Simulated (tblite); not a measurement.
GeI₃, charge +1, singlet, geometry from GFN2-xTB (a state made from the parent by changing its charge); GFN1-xTB (tblite).

tblite was given this input:
```
$ tblite run mol.xyz --method gfn1 --charge 1 --spin 0 --json tblite.json --no-restart

# file mol.xyz
4

I      2.30364663    -0.96409997     0.05148080
Ge     0.00000000     0.00000000     0.00000000
I     -1.98717143    -1.51324802    -0.01252948
I     -0.31647520     2.47734799    -0.03895132
```

Write the output that tblite gives for this input, abridged.


```
xTB calculator
 | screened Coulomb repulsion
 | Coulomb electrostatics
 |  * isotropic Klopman-Ohno-Mataga-Nishimoto electrostatics
 |  * onsite third-order electrostatics
 | DFT-D3(BJ) dispersion correction

halogen bonding energy    0.0000000000000E+00 Eh
repulsion energy          2.9257266885363E-02 Eh
dispersion energy        -2.8180628568225E-03 Eh
number of electrons       2.4000000000000E+01 e
integral cutoff           4.0000000000000E+01 bohr

------------------------------------------------------------
  cycle        total energy    energy error   density error
------------------------------------------------------------
      1     -13.25270787648  -1.3279147E+01   3.8453868E-01
      2     -13.25421758245  -1.5097060E-03   2.1381199E-01
      3     -13.01103643134   2.4318115E-01   2.1507358E-01
      4     -13.22789216910  -2.1685574E-01   1.1206570E-01
      5     -13.25070944368  -2.2817275E-02   6.7232916E-02
      6     -13.26419639209  -1.3486948E-02   2.5659964E-03
      7     -13.26420720745  -1.0815368E-05   1.6412896E-03
      8     -13.26421401986  -6.8124064E-06   4.6375408E-04
      9     -13.26421466866  -6.4880159E-07   3.6272402E-05
     10     -13.26421467256  -3.9020058E-09   2.1208358E-07
------------------------------------------------------------

electronic energy        -1.3290653876592E+01 Eh
total energy             -1.3264214672563E+01 Eh

Post processing:
 | Mayer-Wiberg bond orders

[Info] JSON dump of results written to 'tblite.json'
```
